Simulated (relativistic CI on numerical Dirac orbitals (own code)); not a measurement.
**Ions with 26 electrons, Rn60+ to Lr77+**

Calculated at this level of theory: Dirac-Coulomb-Breit CI, separate exchange-only KLI orbitals for each configuration, a model potential for QED, unscaled Slater integrals (own radial code, finite nucleus).

CI space (outside the closed core [Ne]): 3s²3p⁶3d⁸, 3s²3p⁶3d⁶4s², 3s²3p⁵3d⁹, 3s²3p⁴3d¹⁰, 3s3p⁶3d⁹, 3s²3p⁶3d⁷4s, 3s²3p⁶3d⁷4p. Levels of other configurations are missing.

Energies above each ion's lowest level, in eV. Levels are followed by their leading LS label, which can pass from one level to another where the coupling changes.

| Ion | 3s²3p⁶3d⁸ ³F4 | 3s²3p⁶3d⁸ ¹D2 | 3s²3p⁶3d⁸ ¹S0 | 3s²3p⁶3d⁸ ³F3 | 3s²3p⁶3d⁸ ³P2 | 3s²3p⁶3d⁸ ¹G4 | 3s²3p⁶3d⁸ ³P1 |
| --- | --- | --- | --- | --- | --- | --- | --- |
| Rn60+ | 0 | 11.152 | 36.399 | 136.22 | 148.03 | 153.84 | 154.84 |
| Fr61+ | 0 | 11.34 | 37.054 | 144.04 | 156.05 | 161.86 | 163 |
| Ra62+ | 0 | 11.53 | 37.712 | 152.2 | 164.41 | 170.23 | 171.49 |
| Ac63+ | ? | ? | ? | ? | ? | ? | ? |
| Th64+ | 0 | 11.915 | 39.038 | 169.57 | 182.16 | 187.99 | 189.53 |
| Pa65+ | 0 | 12.11 | 39.706 | 178.8 | 191.59 | 197.42 | 199.1 |
| Cm70+ | 0 | 13.117 | 43.097 | 230.79 | 244.56 | 250.39 | 252.83 |
| Bk71+ | 0 | 13.324 | 43.787 | 242.43 | 256.41 | 262.23 | 264.83 |
| Cf72+ | 0 | 13.533 | 44.48 | 254.52 | 268.69 | 274.51 | 277.28 |
| Es73+ | 0 | 13.743 | 45.177 | 267.07 | 281.43 | 287.24 | 290.18 |
| Fm74+ | 0 | 13.956 | 45.878 | 280.07 | 294.64 | 300.44 | 303.56 |
| Md75+ | 0 | 14.171 | 46.583 | 293.56 | 308.33 | 314.11 | 317.41 |
| No76+ | 0 | 14.388 | 47.292 | 307.54 | 322.51 | 328.28 | 331.76 |
| Lr77+ | 0 | 14.608 | 48.006 | 322.02 | 337.19 | 342.94 | 346.61 |

Question: Fill in the row of Ac63+.

Answer: 3s²3p⁶3d⁸ ³F4 0, 3s²3p⁶3d⁸ ¹D2 11.721, 3s²3p⁶3d⁸ ¹S0 38.374, 3s²3p⁶3d⁸ ³F3 160.71, 3s²3p⁶3d⁸ ³P2 173.11, 3s²3p⁶3d⁸ ¹G4 178.93, 3s²3p⁶3d⁸ ³P1 180.33 (eV).

The lowest level keeps the configuration 3s²3p⁶3d⁸ and J = 4 throughout.

Between Z = 100 and 103 the energy of 3s²3p⁶3d⁸ ¹D2 follows a local power law Z^1.5. For orientation: electrostatic splittings inside a shell grow about linearly with the screened charge, excitations that change n as its square, and fine structure as its fourth power; written in Z itself the exponents are larger, since the screened charge grows faster in proportion.

Time and hardware: 14 timed runs behind this took 0.18 to 0.24 s of wall time each (median 0.19 s), on one thread (processor not recorded).
